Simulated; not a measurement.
Consider the substitution at a C–C bond: `CCB(O)CC` + `CB(O)Br` → `COB(C)Br` + `CCB(C)O`.

Program: an electronic-structure code. Geometries: PBE0-D4/def2-TZVP. ΔE: electronic, gas phase. CCSD(T)/CBS is the MP2 limit (def2-TZVPP, def2-QZVPP) plus CCSD(T) − MP2 in def2-TZVPP, frozen cores. DFT in def2-TZVPP. B3LYP here is the variant with VWN-RPA as its local correlation; programs differ in this. HSE06 is defined as in plane-wave codes. For Br outer-core shells are correlated without core-valence functions, which leaves a few kJ/mol of doubt a bond. Scalar relativity is left out up to krypton. One conformer a species, not always the lowest.

```csv
level,ΔE (kcal/mol),difference from CCSD(T)/CBS
LDA (SPW92),7.2,-1.5
revPBE-D4,8.4,-0.3
BLYP-D4,6.8,-1.9
r2SCAN-D4,7.8,-0.9
B97M-V,7.8,-0.9
PBE0-D4,8.5,-0.2
B3LYP-D4,7.3,-1.4
r2SCANh-D4,8.0,-0.7
HSE06-D4,8.5,-0.2
BHLYP-D4,7.5,-1.2
CAM-B3LYP-D4,7.2,-1.5
ωB97X-V,8.0,-0.7
ωB97M-V,8.4,-0.3
B2PLYP,7.6,-1.1
PBE-QIDH,8.9,0.2
revPBE,7.7,-1.0
BLYP,6.2,-2.5
r2SCAN,7.7,-1.0
PBE0,8.2,-0.5
B3LYP,6.8,-1.9
r2SCANh,7.9,-0.8
r2SCAN0,8.2,-0.5
HSE06,8.2,-0.5
BHLYP,7.2,-1.5
CAM-B3LYP,6.8,-1.9
LC-ωPBE,8.2,-0.5
RPA@PBE/def2-TZVPP,8.1,-0.6
HF/def2-SVP,6.9,-1.8
MP2/def2-SVP,9.8,1.1
CCSD/def2-SVP,8.7,0.0
CCSD(T)/def2-SVP,8.7,0.0
HF/def2-TZVPP,7.1,-1.6
MP2/def2-TZVPP,9.6,0.9
SCS-MP2/def2-TZVPP,8.8,0.1
CCSD/def2-TZVPP,8.7,0.0
MP2/def2-QZVPP,9.6,0.9
SCS-MP2/def2-QZVPP,8.8,0.1
HF/CBS(def2),7.0,-1.7
MP2/CBS(def2),9.6,0.9
CCSD/CBS(def2),8.8,0.1
CCSD(T)/CBS,8.7,0
```

Largest T1 diagnostic among the species: 0.011.

From BLYP to BHLYP (50 % exact exchange), in def2-TZVPP and without D4, ΔE moves by +0.9 kcal/mol. In def2-TZVPP, CCSD(T) changes the Hartree–Fock value by +1.5 kcal/mol (the triples alone add −0.0 kcal/mol) and MP2 changes it by +2.4 kcal/mol.

CCSD(T)/CBS has its own doubt, a few kJ/mol and more with outer-core shells, so smaller differences from it don't rank the levels.

Wall times of runs on species here (8 to 17 atoms): revPBE-D4/def2-TZVPP single point (4 runs), 1.7 to 3.7 s each; PBE0-D4/def2-TZVPP single point (4 runs), 2.3 to 5.5 s each; r2SCANh-D4/def2-TZVPP single point (4 runs), 3.2 to 9.5 s each; wB97X-V/def2-TZVPP single point (4 runs), 5.5 to 15 s each; wB97M-V/def2-TZVPP single point (4 runs), 8.5 to 22 s each; CCSD(T)/def2-TZVPP single point (4 runs), 67 s to 7.8 min each. They ran on 2 to 8 threads of Arm Neoverse V2 or Intel Xeon at 2.8 GHz (where recorded). Some hosts were shared, so the times are rough. The program was a development build.
